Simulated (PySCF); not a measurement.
# How the method moves the adiabatic energies of losing or gaining an electron of trifluoroacetic acid

Structure: `O=C(O)C(F)(F)F` (C2HF3O2).

All levels share the PBE0-D3(BJ)/ma-def2-SVP structures and the GFN2-xTB thermal terms; only the single-point energies (PySCF) change. Values are adiabatic energies of losing or gaining an electron (0 K, eV).

Measured (NIST Chemistry WebBook): adiabatic ionisation energy 11.50 eV.

| level | ionisation energy to the radical cation | time |
| --- | --- | --- |
| PBE0-D3(BJ)/6-31G* | 11.03 | 33 s |
| PBE0-D3(BJ)/cc-pVDZ | 11.04 | 36 s |
| PBE0-D3(BJ)/def2-SV(P) | 11.22 | 28 s |
| PBE0-D3(BJ)/ma-def2-TZVP | 11.25 | – |
| PBE0-D3(BJ)/6-311++G(2d,2p) | 11.32 | 97 s |
| PBE0-D3(BJ)/def2-SVPD | 11.40 | 92 s |
| PBE0-D3(BJ)/6-31+G* | 11.42 | 56 s |

Times are wall times for all single points of a level on 1 thread of Arm Neoverse V1, a shared host; the dash marks the run that also made the structures.

The spread: 0.39 eV, from 11.03 to 11.42.

Note: thermal terms of [C2HF3O2]+• come from a GFN2-xTB structure of other bonding.
